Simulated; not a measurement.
Sg6+, 100 electrons, occupied as [Rn] 5f(5/2: 5, 7/2: 8) 6d(3/2: 1, 5/2: 0) (not the ground configuration). All-electron calculation, Dirac Kohn-Sham, BLYP, spin-unpolarised, spherical densities, finite nucleus; Fermi nuclear charge, rms radius 5.97 fm (estimated from 0.836 A^(1/3) + 0.57 fm). Program: a radial shooting solver on a logarithmic mesh with Libxc functionals.

X-ray form factor f0, the Fourier transform of the density (f0(0) = 100):

sin(theta)/lambda (1/angstrom)  f0 (electrons)
0.05                                    99.296
0.1                                     97.268
0.15                                    94.139
0.2                                     90.219
0.25                                    85.837
0.3                                     81.287
0.4                                     72.509
0.5                                     64.853
0.6                                     58.485
0.8                                     48.836
1                                       41.920
1.25                                    35.522
1.5                                     30.513
2                                       22.692

The run behind this needed 0.27 s of wall time on one thread (processor not recorded).
